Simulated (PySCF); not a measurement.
Order these species by their calculated properties.

Each SMILES stands for a single optimised conformer of the isolated species, non-relativistic unless stated. Electronic properties by PySCF.

The conformers computed, where there is a choice (atom-mapped SMILES and torsion angles):
- `[CH3:1][CH:2]([CH3:3])[S:4][C@@H:5]1[CH2:6][Si@H:7]1[CH:8]([F:9])[F:10]`: C1–C2–S4–C5 58°, C2–S4–C5–C6 -89°, C6–Si7–C8–F9 -104°
- `[CH3:1][C:2]#[C:3][CH2:4][Si@@H:5]([SH:6])[CH:7]([F:8])[F:9]`: C3–C4–Si5–S6 178°, C4–Si5–C7–F8 -57°, H–S6–Si5–C4 140°
- `[CH3:1][CH2:2][S:3][SiH2:4][CH2:5][CH:6]([F:7])[F:8]`: C1–C2–S3–Si4 -73°, C2–S3–Si4–C5 -169°, S3–Si4–C5–C6 -169°, Si4–C5–C6–F7 -53°
- `[CH3:1][CH2:2][S:3][CH2:4][SiH2:5][CH:6]([F:7])[F:8]`: C1–C2–S3–C4 72°, C2–S3–C4–Si5 173°, S3–C4–Si5–C6 180°, C4–Si5–C6–F7 59°
- `[F:1]/[CH:2]=[C:3](\[F:4])[C@@H:5]1[SiH2:6][CH2:7][C@@H:8]1[SH:9]`: C2–C3–C5–Si6 66°, H–S9–C8–C7 -177°
- `[CH3:1][CH2:2][S:3][CH2:4][CH2:5][SiH:6]([F:7])[F:8]`: C1–C2–S3–C4 -71°, C2–S3–C4–C5 100°, S3–C4–C5–Si6 -174°, C4–C5–Si6–F7 51°
- `[CH3:1][O:2][C:3]1=[CH:4][O:5][CH2:6][CH:7][CH2:8]1`: C1–O2–C3–C4 -3°
- `[CH2:1]=[C:2]([O:3][CH3:4])[C:5]([CH3:6])[CH:7]=[O:8]`: C1–C2–O3–C4 0°, C1–C2–C5–C6 180°, C2–C5–C7–O8 0°

The conformers of `FC[C@@H]1C[Si@@H](F)CC1=S` aren't listed.

Problem. Rank by HOMO energy, highest first (PBE0/pcSseg-1 at GFN2-xTB geometries).
A. `[SiH2](CSCC)C(F)F`
B. `CC#CC[Si@@H](S)C(F)F`
C. `[C@H]1(C[Si@H]1C(F)F)SC(C)C`
D. `CCS[SiH2]CC(F)F`

Solution. C (-6.34 eV), A (-6.51 eV), D (-7.00 eV), B (-7.35 eV).

Problem. Rank by dipole moment, lowest first (PBE0/pcSseg-1 at GFN2-xTB geometries).
A. `CCSCC[SiH](F)F`
B. `CCSC[SiH2]C(F)F`
C. `CCS[SiH2]CC(F)F`
D. `CC(C)S[C@@H]1C[Si@H]1C(F)F`
E. `F/C=C(\F)[C@@H]1[SiH2]C[C@@H]1S`
F. `CC#CC[Si@@H](S)C(F)F`

Solution. B (0.69 D), D (1.61 D), A (2.18 D), C (2.44 D), F (2.76 D), E (3.41 D).

Problem. Give the two extremes of that set in atomic units.

Solution. `CCSC[SiH2]C(F)F`: 0.27 au; `F/C=C(\F)[C@@H]1[SiH2]C[C@@H]1S`: 1.34 au.

Problem. Rank by HOMO–LUMO gap, lowest first (PBE0/pcSseg-1 at GFN2-xTB geometries).
A. `CCSC[SiH2]C(F)F`
B. `FC[C@@H]1C[Si@@H](F)CC1=S`
C. `CCS[SiH2]CC(F)F`
D. `CC(C)S[C@@H]1C[Si@H]1C(F)F`
E. `CC#CC[Si@@H](S)C(F)F`

Solution. B (4.24 eV), D (6.29 eV), A (6.78 eV), C (7.14 eV), E (7.46 eV).

Problem. Rank by smallest rotational constant, lowest first (GFN2-xTB).
A. `CC(C)S[C@@H]1C[Si@H]1C(F)F`
B. `C([C](C)C(OC)=C)=O` [radical]
C. `CCSC[SiH2]C(F)F`
D. `COC1=COC[CH]C1` [radical]
E. `F/C=C(\F)[C@@H]1[SiH2]C[C@@H]1S`

Solution. A (0.392 GHz), C (0.518 GHz), E (0.698 GHz), B (1.058 GHz), D (1.167 GHz).

Cost: 9 timed runs behind this (inputs of 17 to 22 atoms) took 34 s to 1.8 min of wall time each (median 73 s), on one thread of various Arm Neoverse processors. The hosts were shared with other jobs.
